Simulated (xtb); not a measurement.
xtb input (GFN1-xTB):

```bash
xtb mol.xyz --gfn 1 --sp --chrg 0 --uhf 1
```
mol.xyz:
```
20

C     -1.37218807    -0.26594811     1.24145742
C     -0.76315994    -0.31596982    -0.12089701
C     -1.01720872     0.99648997    -0.87164152
C     -1.36868695    -1.48929042    -0.91150586
C      0.77628659    -0.57095879    -0.01261059
C      1.53224643     0.47817830     0.73712162
C      2.50128479     1.22797364     0.22795037
H     -1.61069125     0.67364290     1.72032302
H     -1.48975498    -1.17442679     1.81870195
H     -2.08825605     1.16475232    -0.99715550
H     -0.59684758     1.84649046    -0.33337583
H     -0.55844764     0.97007634    -1.86250912
H     -2.44431729    -1.35668835    -1.03705516
H     -1.20239901    -2.43647824    -0.39404979
H     -0.91506771    -1.56090301    -1.90279131
H      0.91584398    -1.53855372     0.48142204
H      1.18095320    -0.66565267    -1.02465207
H      1.24432558     0.62116599     1.77515796
H      3.01742302     1.97194305     0.82130502
H      2.81579093     1.12178313    -0.80456798
```

Output:

```
           -------------------------------------------------
          |                Calculation Setup                |
           -------------------------------------------------

           -------------------------------------------------
          |                 G F N 1 - x T B                 |
           -------------------------------------------------

        Reference                      10.1021/acs.jctc.7b00118
      * Hamiltonian:
        H0-scaling (s, p, d)           1.850000    2.250000    2.000000
        zeta-weighting                 0.000000
      * Dispersion:
        s8                             2.400000
        a1                             0.630000
        a2                             5.000000
        s9                             0.000000
      * Repulsion:
        kExp                           1.500000
        rExp                           1.000000
      * Coulomb:
        alpha                          2.000000
        third order                    atomic
        anisotropic                    false
      * Halogen bond correction:
        rad-scale                      1.300000
        damping                        0.440000

          ...................................................
          :                      SETUP                      :
          :.................................................:
          :  # basis functions                  54          :
          :  # atomic orbitals                  54          :
          :  # shells                           40          :
          :  # electrons                        41          :
          :  # halogen bonds                     0          :
          :  max. iterations                   250          :
          :  Hamiltonian                  GFN1-xTB          :
          :  restarted?                      false          :
          :  GBSA solvation                  false          :
          :  PC potential                    false          :
          :  electronic temp.          300.0000000     K    :
          :  accuracy                    1.0000000          :
          :  -> integral cutoff          0.2500000E+02      :
          :  -> integral neglect         0.1000000E-07      :
          :  -> SCF convergence          0.1000000E-05 Eh   :
          :  -> wf. convergence          0.2000000E-04 e    :
          :  Broyden damping             0.4000000          :
          :  net charge                          0          :
          :  unpaired electrons                  1          :
          ...................................................

 iter      E             dE          RMSdq      gap      omega  full diag
   1    -21.9956519 -0.219957E+02  0.819E+00    3.31       0.0  T
   2    -22.0329947 -0.373429E-01  0.496E+00    3.10       1.0  T
   3    -22.0323604  0.634287E-03  0.718E-01    2.80       1.0  T
   4    -22.0355573 -0.319683E-02  0.179E-01    2.93       1.0  T
   5    -22.0357683 -0.211007E-03  0.259E-02    2.96       1.0  T
   6    -22.0357739 -0.567305E-05  0.265E-03    2.96       8.4  T
   7    -22.0357740 -0.493575E-07  0.603E-04    2.96      37.1  T
   8    -22.0357740 -0.207246E-08  0.980E-05    2.96     228.2  T
   9    -22.0357740 -0.118437E-09  0.274E-05    2.96     815.3  T

   *** convergence criteria satisfied after 9 iterations ***

         #    Occupation            Energy/Eh            Energy/eV
      -------------------------------------------------------------
         1        2.0000           -0.6648401             -18.0912
       ...           ...                  ...                  ...
        15        2.0000           -0.4967439             -13.5171
        16        2.0000           -0.4857186             -13.2171
        17        2.0000           -0.4789807             -13.0337
        18        2.0000           -0.4717186             -12.8361
        19        2.0000           -0.4668557             -12.7038
        20        2.0000           -0.4344992             -11.8233
        21        1.0000           -0.3480029              -9.4696 (HOMO)
        22                         -0.2393251              -6.5124 (LUMO)
        23                         -0.1269380              -3.4542
        24                         -0.1233499              -3.3565
        25                         -0.1136239              -3.0919
        26                         -0.1043631              -2.8399
       ...                                ...                  ...
        54                          0.5795449              15.7702
      -------------------------------------------------------------
                  HL-Gap            0.1086778 Eh            2.9573 eV
             Fermi-level           -0.3424575 Eh           -9.3187 eV

 SCC (total)                   0 d,  0 h,  0 min,  0.019 sec
 SCC setup                      ...        0 min,  0.000 sec (  0.749%)
 Dispersion                     ...        0 min,  0.000 sec (  0.445%)
 classical contributions        ...        0 min,  0.000 sec (  0.201%)
 integral evaluation            ...        0 min,  0.004 sec ( 23.746%)
 iterations                     ...        0 min,  0.004 sec ( 21.716%)
 molecular gradient             ...        0 min,  0.010 sec ( 52.074%)
 printout                       ...        0 min,  0.000 sec (  0.993%)

         :::::::::::::::::::::::::::::::::::::::::::::::::::::
         ::                     SUMMARY                     ::
         :::::::::::::::::::::::::::::::::::::::::::::::::::::
         :: total energy             -21.713381795614 Eh    ::
         :: gradient norm              0.017540140275 Eh/a0 ::
         :: HOMO-LUMO gap              2.957272894435 eV    ::
         ::.................................................::
         :: SCC energy               -22.035773988390 Eh    ::
         :: -> electrostatic           0.000942466727 Eh    ::
         :: repulsion energy           0.330978930749 Eh    ::
         :: dispersion energy         -0.008586737973 Eh    ::
         :: halogen bond corr.         0.000000000000 Eh    ::
         :: add. restraining           0.000000000000 Eh    ::
         :: total charge               0.000000000000 e     ::
         :::::::::::::::::::::::::::::::::::::::::::::::::::::

           -------------------------------------------------
          |                Property Printout                |
           -------------------------------------------------

    * Orbital Energies and Occupations

         #    Occupation            Energy/Eh            Energy/eV
      -------------------------------------------------------------
         1        2.0000           -0.6648401             -18.0912
       ...           ...                  ...                  ...
         9        2.0000           -0.5495859             -14.9550
        10        2.0000           -0.5429194             -14.7736
        11        2.0000           -0.5368214             -14.6077
        12        2.0000           -0.5216836             -14.1957
        13        2.0000           -0.5131031             -13.9622
        14        2.0000           -0.4999609             -13.6046
        15        2.0000           -0.4967439             -13.5171
        16        2.0000           -0.4857186             -13.2171
        17        2.0000           -0.4789807             -13.0337
        18        2.0000           -0.4717186             -12.8361
        19        2.0000           -0.4668557             -12.7038
        20        2.0000           -0.4344992             -11.8233
        21        1.0000           -0.3480029              -9.4696 (HOMO)
        22                         -0.2393251              -6.5124 (LUMO)
        23                         -0.1269380              -3.4542
        24                         -0.1233499              -3.3565
        25                         -0.1136239              -3.0919
        26                         -0.1043631              -2.8399
        27                         -0.1021008              -2.7783
        28                         -0.0826046              -2.2478
        29                         -0.0775013              -2.1089
        30                         -0.0656046              -1.7852
        31                         -0.0612188              -1.6658
        32                         -0.0532982              -1.4503
       ...                                ...                  ...
        54                          0.5795449              15.7702
      -------------------------------------------------------------
                  HL-Gap            0.1086778 Eh            2.9573 eV
             Fermi-level           -0.3424575 Eh           -9.3187 eV

  Mulliken/CM5 charges         n(s)   n(p)   n(d)
     1C    -0.11635 -0.21898   1.079  3.038  0.000
     2C     0.05271  0.02061   1.080  2.867  0.000
     3C    -0.09604 -0.24272   1.014  3.082  0.000
     4C    -0.09229 -0.23949   1.017  3.075  0.000
     5C    -0.04769 -0.15017   1.040  3.008  0.000
     6C    -0.01725 -0.08182   1.067  2.950  0.000
     7C    -0.08593 -0.18878   1.045  3.040  0.000
     8H     0.03517  0.08824   0.965  0.000  0.000
     9H     0.03277  0.08563   0.967  0.000  0.000
    10H     0.03113  0.08376   0.969  0.000  0.000
    11H     0.03222  0.08584   0.968  0.000  0.000
    12H     0.02933  0.08205   0.971  0.000  0.000
    13H     0.03235  0.08494   0.968  0.000  0.000
    14H     0.03122  0.08374   0.969  0.000  0.000
    15H     0.03007  0.08257   0.970  0.000  0.000
    16H     0.03448  0.09086   0.966  0.000  0.000
    17H     0.03008  0.08723   0.970  0.000  0.000
    18H     0.02428  0.08095   0.976  0.000  0.000
    19H     0.03198  0.08464   0.968  0.000  0.000
    20H     0.02775  0.08089   0.972  0.000  0.000

Wiberg/Mayer (AO) data.
largest (>0.10) Wiberg bond orders for each atom

 ---------------------------------------------------------------------------
     #   Z sym  total        # sym  WBO       # sym  WBO       # sym  WBO
 ---------------------------------------------------------------------------
     1   6 C    3.205 --     2 C    1.079     9 H    0.986     8 H    0.986
     2   6 C    3.987 --     1 C    1.079     3 C    0.997     4 C    0.979
                             5 C    0.915
     3   6 C    3.996 --     2 C    0.997    10 H    0.986    12 H    0.986
                            11 H    0.984
     4   6 C    3.995 --    14 H    0.985    13 H    0.985    15 H    0.985
                             2 C    0.979
     5   6 C    3.993 --     6 C    1.030    17 H    0.974    16 H    0.964
                             2 C    0.915
     6   6 C    3.994 --     7 C    1.967     5 C    1.030    18 H    0.971
     7   6 C    3.996 --     6 C    1.967    20 H    0.979    19 H    0.979
     8   1 H    1.003 --     1 C    0.986
     9   1 H    1.003 --     1 C    0.986
    10   1 H    1.006 --     3 C    0.986
    11   1 H    1.008 --     3 C    0.984
    12   1 H    1.003 --     3 C    0.986
    13   1 H    1.007 --     4 C    0.985
    14   1 H    1.005 --     4 C    0.985
    15   1 H    1.004 --     4 C    0.985
    16   1 H    1.011 --     5 C    0.964
    17   1 H    1.005 --     5 C    0.974
    18   1 H    1.009 --     6 C    0.971
    19   1 H    1.006 --     7 C    0.979
    20   1 H    1.005 --     7 C    0.979
 ---------------------------------------------------------------------------

Topologies differ in total number of bonds
Writing topology from bond orders to xtbtopo.mol

 dipole moment from electron density (au)
     X       Y       Z
  -0.0007  -0.1360  -0.1158  total (Debye):    0.454

           -------------------------------------------------
          | TOTAL ENERGY              -21.713381795614 Eh   |
          | GRADIENT NORM               0.017540140275 Eh/α |
          | HOMO-LUMO GAP               2.957272894435 eV   |
Note: The following floating-point exceptions are signalling: IEEE_DENORMAL
normal termination of xtb
           -------------------------------------------------

------------------------------------------------------------------------
------------------------------------------------------------------------
 total:
 SCF:
```
